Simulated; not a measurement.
Dispersion coefficients C6 (hartree bohr^6) between ground-configuration atoms and ions, from the Casimir-Polder integral (3/pi) of alpha_A(iw) alpha_B(iw). All-electron calculation, scalar-relativistic Kohn-Sham, LDA (Slater exchange, Perdew-Wang correlation), spin-polarised, spherical densities, finite nucleus; open shells are filled with parallel spins first (spin-orbit coupling, left out, can overturn this in heavy ions); Fermi nuclear charge, rms radius of each element as measured or else 0.836 A^(1/3) + 0.57 fm. Program: a radial shooting solver on a logarithmic mesh with Libxc functionals. Response by self-consistent Sternheimer equations with the Hartree and adiabatic LDA kernel, the relativistic mass of each level held fixed and spin-orbit coupling left out. For heavy and open-shell atoms this level of theory can miss by tens of per cent.

\begin{tabular}{lrrrrrr}
C6 & Th3+ & Au3+ & Al+ & Zn3+ & Pd+ & Pr2+ \\ \hline
Th3+ & 82.87 &  &  &  &  &  \\
Au3+ & 53.95 & 35.82 &  &  &  &  \\
Al+ & 83.22 & 50.19 & 115.9 &  &  &  \\
Zn3+ & 16.51 & 11.21 & 14.03 & 3.639 &  &  \\
Pd+ & 78.68 & 50.65 & 84.37 & 15.21 & 75.86 &  \\
Pr2+ & 76.58 & 49.41 & 79.24 & 15.00 & 72.95 & 71.08 \\
\end{tabular}

Static polarisabilities (bohr^3): Th3+ ([Rn] 5f1) 13.76, Au3+ ([Xe] 4f14 5d8) 6.119, Al+ ([Ne] 3s2) 23.31, Zn3+ ([Ar] 3d9) 1.588, Pd+ ([Kr] 4d9) 12.32, Pr2+ ([Xe] 4f3) 15.74. The combination rule 2 Ca Cb / ((alpha_b/alpha_a) Ca + (alpha_a/alpha_b) Cb) gives 42.52 for Pr2+-Au3+, against 49.41 from the integral.

Run times: 6 timed runs behind this took 0.45 to 3.1 s of wall time each (median 1.9 s), on one thread (processor not recorded).
